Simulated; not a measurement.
Values are calculated unless marked as measured or tabulated.
The tungsten ion W3+, 71 electrons, occupied as [Xe] 4f14 5d3. Level of theory: scalar-relativistic Kohn-Sham, r2SCAN, spin-polarised, spherical densities, finite nucleus; open shells are filled with parallel spins first (spin-orbit coupling, left out, can overturn this in heavy ions); meta-GGA in the generalised Kohn-Sham scheme; Fermi nuclear charge, rms radius 5.3658 fm (a radial shooting solver on a logarithmic mesh with Libxc functionals).

Unscreened Slater integrals over Kohn-Sham orbitals (cm^-1). They are taken over the spin-up orbitals.

| integral | value |
|---|---|
| F0(5d,5d) | 114270 |
| F2(5d,5d) | 59967 |
| F4(5d,5d) | 39741 |
| F0(5d,4f) | 146630 |
| F2(5d,4f) | 34502 |
| F4(5d,4f) | 16296 |
| G1(5d,4f) | 13482 |
| G3(5d,4f) | 11708 |
| G5(5d,4f) | 9112.9 |
| F0(5d,5p) | 130670 |
| F2(5d,5p) | 64261 |
| G1(5d,5p) | 76436 |
| G3(5d,5p) | 47254 |
| F0(5d,5s) | 135900 |
| G2(5d,5s) | 48936 |
| F0(4f,4f) | 333310 |
| F2(4f,4f) | 160910 |
| F4(4f,4f) | 101480 |
| F6(4f,4f) | 73161 |
| F0(4f,5p) | 194320 |
| F2(4f,5p) | 62060 |
| G2(4f,5p) | 27579 |
| G4(4f,5p) | 22162 |
| F0(4f,5s) | 218890 |
| G3(4f,5s) | 34495 |
| F0(5p,5p) | 159050 |
| F2(5p,5p) | 85926 |
| F0(5p,5s) | 169950 |
| G1(5p,5s) | 113550 |
| F0(5s,5s) | 184190 |

Derived for the open shells (J is the average intra-shell exchange parameter used in DFT+U). 5d: Racah B = F2/49 - 5 F4/441 = 773.2 cm^-1, C = 35 F4/441 = 3154 cm^-1, C/B = 4.08, F4/F2 = 0.663, J = (F2 + F4)/14 = 7122 cm^-1.

Time and hardware: the calculation behind this took 0.18 s of wall time on one thread (processor not recorded).
